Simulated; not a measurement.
Lr III, 101 electrons, occupied as [Rn] 5f14 7s1 (the NIST ground configuration). Method: scalar-relativistic Kohn-Sham, OLYP, spin-unpolarised, spherical densities, finite nucleus; Fermi nuclear charge, rms radius 5.95 fm (estimated from 0.836 A^(1/3) + 0.57 fm); computed with a radial shooting solver on a logarithmic mesh with Libxc functionals.

Radial electron density D(r) = 4 pi r^2 rho(r):

| r (bohr) | D(r) (e/bohr) |
|---|---|
| 0.001453 | 61.39 |
| 0.001706 | 71.97 |
| 0.002002 | 83.57 |
| 0.00233 | 95.32 |
| 0.002735 | 108.1 |
| 0.003209 | 120.8 |
| 0.003736 | 132.1 |
| 0.004384 | 142.5 |
| 0.005145 | 150.2 |
| 0.005989 | 154.5 |
| 0.007029 | 155.2 |
| 0.008182 | 152.3 |
| 0.009602 | 146.3 |
| 0.01127 | 139.4 |
| 0.01312 | 134.5 |
| 0.01539 | 134.3 |
| 0.01807 | 141.9 |
| 0.02103 | 156.8 |
| 0.02468 | 177.7 |
| 0.02896 | 197.8 |
| 0.03372 | 208.9 |
| 0.03957 | 206.7 |
| 0.04606 | 192.6 |
| 0.05405 | 174.3 |
| 0.06343 | 166.2 |
| 0.07385 | 175.0 |
| 0.08666 | 195.1 |
| 0.1017 | 206.4 |
| 0.1184 | 194.5 |
| 0.1389 | 163.3 |
| 0.1617 | 138.8 |
| 0.1898 | 137.7 |
| 0.2227 | 152.3 |
| 0.2593 | 153.8 |
| 0.3043 | 127.5 |
| 0.3571 | 88.44 |
| 0.4157 | 63.56 |
| 0.4878 | 57.12 |
| 0.5725 | 57.77 |
| 0.6665 | 53.29 |
| 0.7821 | 42.82 |
| 0.9105 | 32.40 |
| 1.068 | 23.81 |
| 1.254 | 17.15 |
| 1.46 | 11.75 |
| 1.713 | 7.049 |
| 2.01 | 3.739 |
| 2.34 | 1.911 |
| 2.746 | 0.9605 |
| 3.223 | 0.5141 |
| 3.752 | 0.2807 |
| 4.403 | 0.1314 |
| 5.125 | 0.05204 |
| 6.015 | 0.01434 |
| 7.058 | 0.002633 |
| 8.217 | 0.0003422 |

D(r) has 5 maxima, at r = 0.00665, 0.0357, 0.102, 0.243, 0.559 bohr, and minima at 0.0143, 0.0629, 0.175, 0.488 bohr, inside which lie 1.81, 10.63, 30.19, 63.29 electrons.

Timing: the calculation behind this needed 0.3 s of wall time on one thread (processor not recorded).
